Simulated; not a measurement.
Computed with an electronic-structure code on PBE0-D4/def2-TZVP structures; ΔE is electronic, products minus reactants. CCSD(T)/CBS adds triple-zeta CCSD(T) − MP2 to the extrapolated MP2 energy (def2 sets, frozen cores). DFT in def2-TZVPP. B3LYP here is the variant with VWN-RPA as its local correlation; programs differ in this. HSE06 is defined as in plane-wave codes. For Br outer-core shells are correlated without core-valence functions, which leaves a few kJ/mol of doubt a bond. Scalar relativity is left out up to krypton. Each species was taken in one conformer, which may not be the lowest.

Consider the formal exchange of groups at the Al–N bond: `C=[N][AlH][NH2]` + `FC[SiH2]Br` → `C=[N][AlH][SiH2]Br` + `NCF`.

| level | ΔE (kcal/mol) | difference from CCSD(T)/CBS |
| --- | --- | --- |
| LDA (SPW92) | 14.7 | -6.7 |
| PBE-D4 | 15.0 | -6.4 |
| revPBE-D4 | 15.5 | -5.9 |
| BLYP-D4 | 19.0 | -2.4 |
| r2SCAN-D4 | 19.4 | -2.0 |
| B97M-V | 20.2 | -1.2 |
| PBE0-D4 | 16.5 | -4.9 |
| B3LYP-D4 | 19.9 | -1.5 |
| r2SCANh-D4 | 19.6 | -1.8 |
| BHLYP-D4 | 21.0 | -0.4 |
| CAM-B3LYP-D4 | 21.1 | -0.3 |
| ωB97X-V | 19.7 | -1.7 |
| ωB97M-V | 21.9 | 0.5 |
| B2PLYP | 21.4 | 0.0 |
| PBE-QIDH | 19.5 | -1.9 |
| PBE | 15.3 | -6.1 |
| BLYP | 19.3 | -2.1 |
| r2SCAN | 19.5 | -1.9 |
| PBE0 | 16.8 | -4.6 |
| B3LYP | 20.3 | -1.1 |
| r2SCANh | 19.7 | -1.7 |
| HSE06 | 16.7 | -4.7 |
| BHLYP | 21.7 | 0.3 |
| CAM-B3LYP | 21.5 | 0.1 |
| LC-ωPBE | 19.7 | -1.7 |
| RPA@PBE/def2-TZVPP | 19.8 | -1.6 |
| HF/def2-SVP | 18.0 | -3.4 |
| MP2/def2-SVP | 18.1 | -3.3 |
| CCSD/def2-SVP | 16.2 | -5.2 |
| CCSD(T)/def2-SVP | 15.6 | -5.8 |
| HF/def2-TZVPP | 22.4 | 1.0 |
| SCS-MP2/def2-TZVPP | 22.7 | 1.3 |
| CCSD/def2-TZVPP | 21.0 | -0.4 |
| CCSD(T)/def2-TZVPP | 20.4 | -1.0 |
| HF/def2-QZVPP | 23.0 | 1.6 |
| MP2/def2-QZVPP | 23.6 | 2.2 |
| SCS-MP2/def2-QZVPP | 23.5 | 2.1 |
| HF/CBS(def2) | 23.1 | 1.7 |
| MP2/CBS(def2) | 23.9 | 2.5 |
| CCSD/CBS(def2) | 22.1 | 0.7 |
| CCSD(T)/CBS | 21.4 | 0 |

Largest T1 diagnostic among the species: 0.013.

Leaving LDA and LC-ωPBE aside and taking each functional with its dispersion term where it has one, the values spread over 6.9 kcal/mol, from PBE-D4 to ωB97M-V. At CCSD(T), def2-SVP lies −5.8 kcal/mol from the extrapolated value and def2-TZVPP −1.0 kcal/mol.

CCSD(T)/CBS has its own doubt, a few kJ/mol and more with outer-core shells, so smaller differences from it don't rank the levels.

Wall-clock times of runs on species here (7 to 10 atoms): revPBE-D4/def2-TZVPP single point (4 runs), 0.85 to 2.7 s each; LC-wPBE/def2-TZVPP single point (4 runs), 1.1 to 3.5 s each; CCSD(T)/def2-SVP single point (4 runs), 0.75 to 9 s each; r2SCANh-D4/def2-TZVPP single point (4 runs), 2 to 7 s each; MP2/def2-QZVPP single point (4 runs), 6 to 31 s each; PBE0-D4/def2-TZVP vibrational analysis (4 runs), 32 s to 3.6 min each. They ran on 2 to 4 threads of Arm Neoverse V1 or Arm Neoverse V2 (where recorded). Some hosts were shared, so the times are rough. The program was a development build.
